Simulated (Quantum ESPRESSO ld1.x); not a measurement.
ld1.x (Quantum ESPRESSO 7.5) input

```
 &input
    atom='Fr',
    iswitch=1,
    rel=2,
    dft='PBE',
    config='[Xe] 4f14 5d9.5 6s2 6p5 7s0.5 6d0 7p0',
    rel_dist='energy',
    verbosity='high',
    lsmall=.true.,
    prefix='ld1',
    max_out_wfc=37,
    file_charge='ld1.rho',
 /
```

Command: `OMP_NUM_THREADS=1 ld1.x < ld1.in > ld1.out`

Standard output:

```
     Program LD1 v.7.5 starts

     --------------------------- All-electron run ----------------------------

     dirac relativistic calculation

     atomic number is 87.00
     dft =PBE   lsd =0 sic =0 latt =0  beta=0.20 tr2=1.0E-14
     Exchange-correlation= PBE
                           (   1   4   3   4   0   0   0)
     mesh =2135 r(mesh) = 100.09221 a.u. xmin = -8.00 dx = 0.00800
     1 Ry =  13.60569312 eV, c = 137.03599908

     n l j   nl                  e(Ry)          e(Ha)          e(eV)
     Spin orbit split results
     1 0 0.5 1S 1( 2.00)   -7440.526744192   -3720.263372096-101233.5235549
     2 0 0.5 2S 1( 2.00)   -1361.050245197    -680.525122598 -18518.0319611
     2 1 0.5 2P 1( 2.00)   -1309.724336353    -654.862168177 -17819.7073961
     2 1 1.5 2P 1( 4.00)   -1095.826179416    -547.913089708 -14909.4747133
     3 0 0.5 3S 1( 2.00)    -336.867064423    -168.433532211  -4583.3099018
     3 1 0.5 3P 1( 2.00)    -313.655709327    -156.827854663  -4267.5033274
     3 1 1.5 3P 1( 4.00)    -265.116318795    -132.558159397  -3607.0912754
     4 0 0.5 4S 1( 2.00)     -82.697666860     -41.348833430  -1125.1590773
     4 1 0.5 4P 1( 2.00)     -72.440416487     -36.220208244   -985.6020764
     4 1 1.5 4P 1( 4.00)     -60.160136946     -30.080068473   -818.5203615
     3 2 1.5 3D 1( 4.00)    -227.746647652    -113.873323826  -3098.6509977
     3 2 2.5 3D 1( 6.00)    -217.637000677    -108.818500339  -2961.1022434
     5 0 0.5 5S 1( 2.00)     -17.796873061      -8.898436530   -242.1387934
     5 1 0.5 5P 1( 2.00)     -14.029153150      -7.014576575   -190.8763525
     5 1 1.5 5P 1( 4.00)     -11.383590301      -5.691795150   -154.8816363
     4 2 1.5 4D 1( 4.00)     -43.648146170     -21.824073085   -593.8632822
     4 2 2.5 4D 1( 6.00)     -41.364270630     -20.682135315   -562.7895725
     4 3 2.5 4F 1( 6.00)     -19.779925993      -9.889962996   -269.1196031
     4 3 3.5 4F 1( 8.00)     -19.219638247      -9.609819124   -261.4964999
     5 2 1.5 5D 1( 4.00)      -5.941834353      -2.970917176    -80.8427748
     5 2 2.5 5D 1( 5.50)      -5.569813936      -2.784906968    -75.7811792
     6 0 0.5 6S 1( 2.00)      -3.416308082      -1.708154041    -46.4812394
     6 1 0.5 6P 1( 2.00)      -2.419053567      -1.209526784    -32.9129005
     6 1 1.5 6P 1( 3.00)      -2.022620351      -1.011310176    -27.5191518
     7 0 0.5 7S 1( 0.50)      -0.962736002      -0.481368001    -13.0986906
     6 2 1.5 6D 1( 0.00)      -0.927635428      -0.463817714    -12.6211230
     6 2 2.5 6D 1( 0.00)      -0.896146248      -0.448073124    -12.1926908
     7 1 0.5 7P 1( 0.00)      -0.731662791      -0.365831396     -9.9547794
     7 1 1.5 7P 1( 0.00)      -0.663223451      -0.331611725     -9.0236147
     Averaged results
     1 0     1S 1( 2.00)   -7440.526744192   -3720.263372096-101233.5235549
     2 0     2S 1( 2.00)   -1361.050245197    -680.525122598 -18518.0319611
     2 1     2P 1( 6.00)   -1167.125565062    -583.562782531 -15879.5522742
     3 0     3S 1( 2.00)    -336.867064423    -168.433532211  -4583.3099018
     3 1     3P 1( 6.00)    -281.296115639    -140.648057819  -3827.2286261
     4 0     4S 1( 2.00)     -82.697666860     -41.348833430  -1125.1590773
     4 1     4P 1( 6.00)     -64.253563460     -32.126781730   -874.2142665
     3 2     3D 1(10.00)    -221.680859467    -110.840429734  -3016.1217452
     5 0     5S 1( 2.00)     -17.796873061      -8.898436530   -242.1387934
     5 1     5P 1( 6.00)     -12.265444584      -6.132722292   -166.8798750
     4 2     4D 1(10.00)     -42.277820846     -21.138910423   -575.2190563
     4 3     4F 1(14.00)     -19.459761567      -9.729880783   -264.7635441
     5 2     5D 1( 9.50)      -5.718622103      -2.859311051    -77.8058174
     6 0     6S 1( 2.00)      -3.416308082      -1.708154041    -46.4812394
     6 1     6P 1( 5.00)      -2.154764757      -1.077382378    -29.3170680
     7 0     7S 1( 0.50)      -0.962736002      -0.481368001    -13.0986906
     6 2     6D 1( 0.00)      -0.908741920      -0.454370960    -12.3640637
     7 1     7P 1( 0.00)      -0.686036564      -0.343018282     -9.3340030

     final scf error:  1.8E-15 reached in  26 iterations

     Etot =  -48653.462250 Ry,  -24326.731125 Ha, -661964.076749 eV

     Ekin =   58058.618628 Ry,   29029.309314 Ha,  789927.748195 eV
     Encl = -124156.011170 Ry,  -62078.005585 Ha,-1689228.587359 eV
     Eh   =   18308.383737 Ry,    9154.191869 Ha,  249098.250709 eV
     Exc  =    -864.453445 Ry,    -432.226723 Ha,  -11761.488294 eV

     normalization and overlap integrals

     s(1S/1S) =  1.000000  <r> =   0.0148  <r2> =    0.0003  r(max) =   0.0090
     LC norm =  0.88789404 + SC norm =  0.11210596 =  1.00000000
     s(1S/2S) = -0.000000
     s(1S/3S) = -0.000000
     s(1S/4S) =  0.000000
     s(1S/5S) =  0.000000
     s(1S/6S) =  0.000000
     s(1S/7S) =  0.000000
     s(2S/2S) =  1.000000  <r> =   0.0614  <r2> =    0.0045  r(max) =   0.0526
     LC norm =  0.97387293 + SC norm =  0.02612707 =  1.00000000
     s(2S/3S) =  0.000000
     s(2S/4S) =  0.000000
     s(2S/5S) =  0.000000
     s(2S/6S) =  0.000000
     s(2S/7S) =  0.000000
     s(2P/2P) =  1.000000  <r> =   0.0501  <r2> =    0.0032  r(max) =   0.0388
     LC norm =  0.97377743 + SC norm =  0.02622257 =  1.00000000
     s(2P/3P) =  0.000000
     s(2P/4P) =  0.000000
     s(2P/5P) =  0.000000
     s(2P/6P) =  0.000000
     s(2P/7P) =  0.000000
     s(2P/2P) =  1.000000  <r> =   0.0597  <r2> =    0.0043  r(max) =   0.0466
     LC norm =  0.97736773 + SC norm =  0.02263227 =  1.00000000
     s(2P/3P) =  0.000000
     s(2P/4P) =  0.000000
     s(2P/5P) =  0.000000
     s(2P/6P) =  0.000000
     s(2P/7P) =  0.000000
     s(3S/3S) =  1.000000  <r> =   0.1598  <r2> =    0.0294  r(max) =   0.1487
     LC norm =  0.99111595 + SC norm =  0.00888405 =  1.00000000
     s(3S/4S) =  0.000000
     s(3S/5S) =  0.000000
     s(3S/6S) =  0.000000
     s(3S/7S) =  0.000000
     s(3P/3P) =  1.000000  <r> =   0.1506  <r2> =    0.0265  r(max) =   0.1384
     LC norm =  0.99117073 + SC norm =  0.00882927 =  1.00000000
     s(3P/4P) =  0.000000
     s(3P/5P) =  0.000000
     s(3P/6P) =  0.000000
     s(3P/7P) =  0.000000
     s(3P/3P) =  1.000000  <r> =   0.1679  <r2> =    0.0328  r(max) =   0.1548
     LC norm =  0.99222064 + SC norm =  0.00777936 =  1.00000000
     s(3P/4P) =  0.000000
     s(3P/5P) =  0.000000
     s(3P/6P) =  0.000000
     s(3P/7P) =  0.000000
     s(4S/4S) =  1.000000  <r> =   0.3499  <r2> =    0.1383  r(max) =   0.3309
     LC norm =  0.99685681 + SC norm =  0.00314319 =  1.00000000
     s(4S/5S) =  0.000000
     s(4S/6S) =  0.000000
     s(4S/7S) =  0.000000
     s(4P/4P) =  1.000000  <r> =   0.3495  <r2> =    0.1391  r(max) =   0.3283
     LC norm =  0.99695753 + SC norm =  0.00304247 =  1.00000000
     s(4P/5P) =  0.000000
     s(4P/6P) =  0.000000
     s(4P/7P) =  0.000000
     s(4P/4P) =  1.000000  <r> =   0.3849  <r2> =    0.1683  r(max) =   0.3614
     LC norm =  0.99736183 + SC norm =  0.00263817 =  1.00000000
     s(4P/5P) =  0.000000
     s(4P/6P) =  0.000000
     s(4P/7P) =  0.000000
     s(3D/3D) =  1.000000  <r> =   0.1453  <r2> =    0.0248  r(max) =   0.1198
     LC norm =  0.99233067 + SC norm =  0.00766933 =  1.00000000
     s(3D/4D) =  0.000000
     s(3D/5D) =  0.000000
     s(3D/6D) =  0.000000
     s(3D/3D) =  1.000000  <r> =   0.1505  <r2> =    0.0264  r(max) =   0.1237
     LC norm =  0.99260232 + SC norm =  0.00739768 =  1.00000000
     s(3D/4D) =  0.000000
     s(3D/5D) =  0.000000
     s(3D/6D) =  0.000000
     s(5S/5S) =  1.000000  <r> =   0.7494  <r2> =    0.6281  r(max) =   0.7019
     LC norm =  0.99906422 + SC norm =  0.00093578 =  1.00000000
     s(5S/6S) =  0.000000
     s(5S/7S) =  0.000000
     s(5P/5P) =  1.000000  <r> =   0.7876  <r2> =    0.6972  r(max) =   0.7306
     LC norm =  0.99915406 + SC norm =  0.00084594 =  1.00000000
     s(5P/6P) =  0.000000
     s(5P/7P) =  0.000000
     s(5P/5P) =  1.000000  <r> =   0.8692  <r2> =    0.8487  r(max) =   0.8042
     LC norm =  0.99928484 + SC norm =  0.00071516 =  1.00000000
     s(5P/6P) =  0.000000
     s(5P/7P) =  0.000000
     s(4D/4D) =  1.000000  <r> =   0.3850  <r2> =    0.1710  r(max) =   0.3500
     LC norm =  0.99756774 + SC norm =  0.00243226 =  1.00000000
     s(4D/5D) =  0.000000
     s(4D/6D) =  0.000000
     s(4D/4D) =  1.000000  <r> =   0.3959  <r2> =    0.1806  r(max) =   0.3614
     LC norm =  0.99766880 + SC norm =  0.00233120 =  1.00000000
     s(4D/5D) = -0.000000
     s(4D/6D) = -0.000000
     s(4F/4F) =  1.000000  <r> =   0.3943  <r2> =    0.1837  r(max) =   0.3129
     LC norm =  0.99801706 + SC norm =  0.00198294 =  1.00000000
     s(4F/4F) =  1.000000  <r> =   0.4000  <r2> =    0.1890  r(max) =   0.3154
     LC norm =  0.99805825 + SC norm =  0.00194175 =  1.00000000
     s(5D/5D) =  1.000000  <r> =   1.0079  <r2> =    1.1579  r(max) =   0.8923
     LC norm =  0.99946772 + SC norm =  0.00053228 =  1.00000000
     s(5D/6D) = -0.000000
     s(5D/5D) =  1.000000  <r> =   1.0393  <r2> =    1.2314  r(max) =   0.9140
     LC norm =  0.99949615 + SC norm =  0.00050385 =  1.00000000
     s(5D/6D) = -0.000000
     s(6S/6S) =  1.000000  <r> =   1.7119  <r2> =    3.2733  r(max) =   1.5622
     LC norm =  0.99979255 + SC norm =  0.00020745 =  1.00000000
     s(6S/7S) =  0.000000
     s(6P/6P) =  1.000000  <r> =   1.9402  <r2> =    4.2257  r(max) =   1.7334
     LC norm =  0.99983968 + SC norm =  0.00016032 =  1.00000000
     s(6P/7P) =  0.000000
     s(6P/6P) =  1.000000  <r> =   2.1670  <r2> =    5.2695  r(max) =   1.9234
     LC norm =  0.99987091 + SC norm =  0.00012909 =  1.00000000
     s(6P/7P) =  0.000000
     s(7S/7S) =  1.000000  <r> =   3.9924  <r2> =   17.7207  r(max) =   3.6770
     LC norm =  0.99995719 + SC norm =  0.00004281 =  1.00000000
     s(6D/6D) =  1.000000  <r> =   3.1570  <r2> =   11.3478  r(max) =   2.6700
     LC norm =  0.99993992 + SC norm =  0.00006008 =  1.00000000
     s(6D/6D) =  1.000000  <r> =   3.2568  <r2> =   12.0670  r(max) =   2.7569
     LC norm =  0.99994333 + SC norm =  0.00005667 =  1.00000000
     s(7P/7P) =  1.000000  <r> =   4.6922  <r2> =   24.4814  r(max) =   4.3150
     LC norm =  0.99996835 + SC norm =  0.00003165 =  1.00000000
     s(7P/7P) =  1.000000  <r> =   5.1021  <r2> =   28.9040  r(max) =   4.7497
     LC norm =  0.99997244 + SC norm =  0.00002756 =  1.00000000

     LC charge = 84.35241173 + SC charge =  0.64758827 = 85.00000000

     ------------------------ End of All-electron run ------------------------
```

Run on one thread of a shared host, so times are rough (Intel(R) Xeon(R) Processor @ 2.60GHz): 0.87 s of CPU time, 1.1 s wall, 26 iterations on 2135 mesh points.
